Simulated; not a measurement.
Values are calculated unless marked as measured or tabulated.
Dispersion coefficients C6 (hartree bohr^6) between ground-configuration atoms and ions, from the Casimir-Polder integral (3/pi) of alpha_A(iw) alpha_B(iw). Level of theory: scalar-relativistic Kohn-Sham, LDA (Slater exchange, Perdew-Wang correlation), spin-polarised, spherical densities, finite nucleus; open shells are filled with parallel spins first (spin-orbit coupling, left out, can overturn this in heavy ions); Fermi nuclear charge, rms radius of each element as measured or else 0.836 A^(1/3) + 0.57 fm (a radial shooting solver on a logarithmic mesh with Libxc functionals). Response by self-consistent Sternheimer equations with the Hartree and adiabatic LDA kernel, the relativistic mass of each level held fixed and spin-orbit coupling left out. For heavy and open-shell atoms this level of theory can miss by tens of per cent.

C6,Sc2+,Tm+,Md,Zr3+,Ru+,Rb3+,Th3+,V
Sc2+,14.87,,,,,,,
Tm+,67.38,431.9,,,,,,
Md,117.7,781.2,1417,,,,,
Zr3+,18.66,81.76,142.2,23.49,,,,
Ru+,39.04,195.8,346.2,48.58,106.3,,,
Rb3+,17.26,74.50,129.3,21.76,44.86,20.18,,
Th3+,35.05,158.6,276.8,44.03,91.82,40.74,82.87,
V,88.38,607.6,1106,106.3,264.0,96.60,207.7,865.5

Static polarisabilities (bohr^3): Sc2+ ([Ar] 3d1) 5.035, Tm+ ([Xe] 4f13 6s1) 56.15, Md ([Rn] 5f13 7s2) 105.2, Zr3+ ([Kr] 4d1) 5.661, Ru+ ([Kr] 4d7) 16.60, Rb3+ ([Ar] 3d10 4s2 4p4) 4.943, Th3+ ([Rn] 5f1) 13.76, V ([Ar] 3d3 4s2) 82.71. The combination rule 2 Ca Cb / ((alpha_b/alpha_a) Ca + (alpha_a/alpha_b) Cb) gives 101.0 for Zr3+-V, against 106.3 from the integral.

Cost: 8 timed runs behind this took 1.2 to 4.9 s of wall time each (median 2.1 s), on one thread (processor not recorded).
